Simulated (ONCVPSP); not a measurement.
Logarithmic derivatives: zinc (Zn), ONCV

- Element: zinc (Zn)
- Generator: ONCVPSP 4.0.1
- Type: optimised norm-conserving Vanderbilt (ONCV)
- Functional: PBE
- Relativity: fully relativistic
- Frozen core: [Ne]
- Valence charge: 20
- Reference configuration: 3s2 3p6 3d10 4s2
- Partial waves: 3s+4s: rc 0.95 bohr, ncon 3, nbas 6, qcut 13.9 1/bohr, 2 projectors; 3p: rc 0.95 bohr, ncon 3, nbas 6, qcut 18.1 1/bohr, 2 projectors, debl 0.7 Ha; 3d: rc 0.75 bohr, ncon 3, nbas 6, qcut 13.4 1/bohr, 2 projectors, debl 1.5 Ha
- Local potential: polynomial inside 0.55 bohr (lpopt 1, dvloc0 -1 Ha)
- Core correction: Teter function fitted to the true core (icmod 2), fcfact 0.72

Open shells are filled in proportion to 2j + 1.

In the p channel the program set the typed energies aside and used -3.027, 0.250 Ha (j = l + 1/2; the other j can differ).

The phase is arctan(r·R′/R) of the radial function R(r), unwrapped; energies in Ha, scanned from -6 to 5 Ha. A pole is an energy at which the radial function vanishes at the test radius. The pseudo phase is shifted by a multiple of π to meet the all-electron one at the reference energy, and phase errors are pseudo minus all-electron; the curves can meet again beyond the range given. Levels narrower than the energy grid can be missing from the lists of poles.

| channel | radius (bohr) | reference energy (Ha) | poles, all-electron | poles, pseudo | unbroken range about the reference energy with phases within 0.05 rad | phase error 1 Ha above the reference energy (rad) |
| --- | --- | --- | --- | --- | --- | --- |
| s | 0.96 | -0.22 | -2.44 | -2.44 | the whole range | +0.000 |
| p3/2 | 0.96 | -3.03 | -0.56 | -0.56 | the whole range | +0.000 |
| p1/2 | 0.96 | -3.14 | -0.77 | -0.77 | the whole range | +0.000 |
| d5/2 | 0.76 | -0.37 | 4.90 | 4.90 | the whole range | -0.000 |
| d3/2 | 0.76 | -0.38 | 4.84 | 4.84 | the whole range | -0.000 |

Phases in the d3/2 channel:

```json
{"E (Ha)": "-5.96", "all-electron": "0.814", "pseudo": "0.813"}
{"E (Ha)": "-5.68", "all-electron": "0.774", "pseudo": "0.773"}
{"E (Ha)": "-5.40", "all-electron": "0.729", "pseudo": "0.729"}
{"E (Ha)": "-5.12", "all-electron": "0.679", "pseudo": "0.679"}
{"E (Ha)": "-4.84", "all-electron": "0.622", "pseudo": "0.622"}
{"E (Ha)": "-4.56", "all-electron": "0.558", "pseudo": "0.558"}
{"E (Ha)": "-4.28", "all-electron": "0.486", "pseudo": "0.485"}
{"E (Ha)": "-4.00", "all-electron": "0.404", "pseudo": "0.403"}
{"E (Ha)": "-3.72", "all-electron": "0.312", "pseudo": "0.311"}
{"E (Ha)": "-3.44", "all-electron": "0.210", "pseudo": "0.209"}
{"E (Ha)": "-3.16", "all-electron": "0.098", "pseudo": "0.097"}
{"E (Ha)": "-2.88", "all-electron": "-0.022", "pseudo": "-0.023"}
{"E (Ha)": "-2.60", "all-electron": "-0.148", "pseudo": "-0.149"}
{"E (Ha)": "-2.32", "all-electron": "-0.276", "pseudo": "-0.277"}
{"E (Ha)": "-2.04", "all-electron": "-0.402", "pseudo": "-0.403"}
{"E (Ha)": "-1.76", "all-electron": "-0.523", "pseudo": "-0.523"}
{"E (Ha)": "-1.48", "all-electron": "-0.635", "pseudo": "-0.636"}
{"E (Ha)": "-1.20", "all-electron": "-0.738", "pseudo": "-0.739"}
{"E (Ha)": "-0.92", "all-electron": "-0.831", "pseudo": "-0.831"}
{"E (Ha)": "-0.64", "all-electron": "-0.914", "pseudo": "-0.914"}
{"E (Ha)": "-0.36", "all-electron": "-0.987", "pseudo": "-0.987"}
{"E (Ha)": "-0.08", "all-electron": "-1.052", "pseudo": "-1.052"}
{"E (Ha)": "0.20", "all-electron": "-1.110", "pseudo": "-1.110"}
{"E (Ha)": "0.48", "all-electron": "-1.161", "pseudo": "-1.162"}
{"E (Ha)": "0.76", "all-electron": "-1.208", "pseudo": "-1.208"}
{"E (Ha)": "1.04", "all-electron": "-1.249", "pseudo": "-1.249"}
{"E (Ha)": "1.32", "all-electron": "-1.286", "pseudo": "-1.286"}
{"E (Ha)": "1.60", "all-electron": "-1.320", "pseudo": "-1.320"}
{"E (Ha)": "1.88", "all-electron": "-1.351", "pseudo": "-1.351"}
{"E (Ha)": "2.16", "all-electron": "-1.379", "pseudo": "-1.379"}
{"E (Ha)": "2.44", "all-electron": "-1.405", "pseudo": "-1.405"}
{"E (Ha)": "2.72", "all-electron": "-1.429", "pseudo": "-1.429"}
{"E (Ha)": "3.00", "all-electron": "-1.451", "pseudo": "-1.451"}
{"E (Ha)": "3.28", "all-electron": "-1.472", "pseudo": "-1.472"}
{"E (Ha)": "3.56", "all-electron": "-1.492", "pseudo": "-1.492"}
{"E (Ha)": "3.84", "all-electron": "-1.511", "pseudo": "-1.511"}
{"E (Ha)": "4.12", "all-electron": "-1.528", "pseudo": "-1.528"}
{"E (Ha)": "4.40", "all-electron": "-1.545", "pseudo": "-1.545"}
{"E (Ha)": "4.68", "all-electron": "-1.562", "pseudo": "-1.562"}
{"E (Ha)": "4.96", "all-electron": "-1.577", "pseudo": "-1.577"}
```

The ONCVPSP run behind this took 5.3 s on one thread (processor not recorded).
